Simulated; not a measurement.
## Worked example: the barrier

An elementary step of C3H5BF2, singlet (CH₃BF₂ ([CH3][B]([F])[F]) + C₂H₂ (C#C) → C₃H₅BF₂ ([CH3][CH][CH][B]([F])[F]); bonds formed: B1–C5, C2–C6; bonds broken: B1–C2). “Start” is the structure reached by relaxing down from the saddle towards the reactants; PBE0-D4/def2-TZVP structures. The saddle:

| atom | x (Å) | y (Å) | z (Å) |
| --- | --- | --- | --- |
| B1 | -0.4329 | -0.5784 | -0.4004 |
| C2 | 0.9220 | 0.4768 | -0.6307 |
| F3 | -1.3572 | -0.2186 | -1.3556 |
| F4 | 0.0613 | -1.8579 | -0.5213 |
| C5 | -1.1260 | -0.4031 | 1.1224 |
| C6 | -0.1907 | 0.4158 | 1.1411 |
| H7 | 1.0325 | 0.0587 | -1.6398 |
| H8 | 1.8420 | 0.2727 | -0.0871 |
| H9 | 0.7412 | 1.5446 | -0.7347 |
| H10 | -1.9600 | -0.8863 | 1.5911 |
| H11 | 0.4679 | 1.1759 | 1.5149 |

Program: an electronic-structure code. Basis: def2-TZVPP and def2-QZVPP. Cores are frozen in the correlated methods.

Energies in eV:

| quantity | saddle | start |
| --- | --- | --- |
| Hartree–Fock, triple zeta (X = 3) | -9257.15585 | -9259.71465 |
| Hartree–Fock, quadruple zeta (X = 4) | -9257.56077 | -9260.12761 |
| MP2 correlation, X = 3 | -30.08368 | -29.37924 |
| MP2 correlation, X = 4 | -32.43192 | -31.72353 |
| CCSD(T) correlation, X = 3 | -32.01724 | -31.32183 |

Question: Work out the barrier at the basis limit: extrapolate Hartree–Fock as E(X) = E∞ + A exp(−7.88 √X) and the MP2 correlation as E(X) = E∞ + B X^−2.97 (the exponents that Neese and Valeev fitted for def2-TZVPP and QZVPP), then add CCSD(T) − MP2 in triple zeta.

Answer: Each step is linear, so take the differences first (saddle − start): Hartree–Fock 2.55880 (X = 3) and 2.56684 (X = 4); MP2 correlation -0.70444 and -0.70839; CCSD(T) correlation -0.69541.
Two points give E∞ = E(4) + w [E(4) − E(3)], with w = 1/(exp(7.88 (2 − √3)) − 1) = 0.1377 for Hartree–Fock and w = 1/((4/3)^2.97 − 1) = 0.7407 for the correlation.
Hartree–Fock: 2.56684 + 0.1377 × 0.00804 = 2.5679 eV.
MP2 correlation: -0.70839 + 0.7407 × (-0.00395) = -0.7113 eV.
CCSD(T) − MP2: -0.69541 − (-0.70444) = 0.0090 eV.
Sum: 2.5679 + (-0.7113) + 0.0090 = 1.8656 eV, or 43.02 kcal/mol. Plain CCSD(T) in triple zeta gives 1.8634 eV, so the larger basis shifts the result by 0.0022 eV.

T1 diagnostic: at most 0.016.

Labels in which every atom is bracketed show which atoms are joined, not bond orders.

For scale, one of the runs: CCSD(T)/def2-TZVPP, 256 basis functions, launched by `dft run in.yaml --threads 8 --pin off --events-out ev --progress --plain --max-ram 19148MiB`. Hardware: 8 CPU threads of an Intel Xeon Platinum 8259CL, shared host. Wall time 78 s; peak host memory 6.5 GiB.
